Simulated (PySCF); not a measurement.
Atom-mapped SMILES (the numbers label the heavy atoms): `[CH2:1]=[CH:2][CH2:3][C:4]([F:5])([F:6])[F:7]` (H(Xn): hydrogen on atom n). Ha(C1) is cis to C3; Hb(C1) is trans to C3.

Calculated, not measured (PySCF): J couplings at B3LYP/pcJ-1 (spin–dipole term only in couplings to heteroatoms), PBE0-D3(BJ)/def2-SVP structure, shieldings: GIAO PBE/pcSseg-2. Isolated molecule, rapidly exchanging positions averaged, a single conformation, non-relativistic Hamiltonian.

Task: List the cross peaks expected in HSQC, COSY and HMBC spectra.

Result: 

HSQC (one-bond C–H):
```csv
δH,δC,"¹J(C,H) (Hz)"
6.24 (H(C2)),141.4 (C2),165
5.51 (Hb(C1)),129.4 (C1),171
5.49 (Ha(C1)),129.4 (C1),165
2.83 (H(C3)),46.3 (C3),135
```

COSY cross peaks (|J| ≥ 2 Hz):
```csv
δH,δH,abs. J (Hz),bonds
6.24 (H(C2)),5.51 (Hb(C1)),11.5,3
6.24 (H(C2)),5.49 (Ha(C1)),18.3,3
6.24 (H(C2)),2.83 (H(C3)),8.2,3
5.49 (Ha(C1)),2.83 (H(C3)),2.0,4
```

HMBC (two and three bonds, |J| ≥ 2.5 Hz):
```csv
δH,δC [abs. J in Hz]
6.24 (H(C2)),46.3 (C3) [5.2]
5.51 (Hb(C1)),46.3 (C3) [13.0]
5.49 (Ha(C1)),46.3 (C3) [8.1]
2.83 (H(C3)),"141.4 (C2) [6.3], 140.6 (C4) [7.6], 129.4 (C1) [6.8]"
```

Referencing at the same level of theory: ¹H, ¹³C against TMS.

Short H···H contacts in this conformer between protons four or more bonds apart (candidates for NOE cross peaks, intensity ∝ r⁻⁶): Ha(C1)···H(C3) 2.45 Å.

Common functionals overestimate the size of one-bond C–F couplings by tens of Hz; these are unscaled. Unscaled 3J(H,H) at this level run about 10 % above measured values. Shifts are as computed, not scaled to solution data. Of 1211 compounds with measured shifts, 218 miss one by over three times the rms of a fit or turn the order of signals round; such compounds aren't used in these exercises. Couplings across =CH–CH2 type bonds come from one rotamer and its mirror image, and can be 1–2 Hz further off.

Wall time of the runs with 12 atoms in the input: B3LYP/pcJ-1 indirect spin-spin coupling, 42 s; PBE/pcSseg-2 NMR shielding, 60 s. They ran on one thread (processor not recorded). Each time covers all that its run computed.
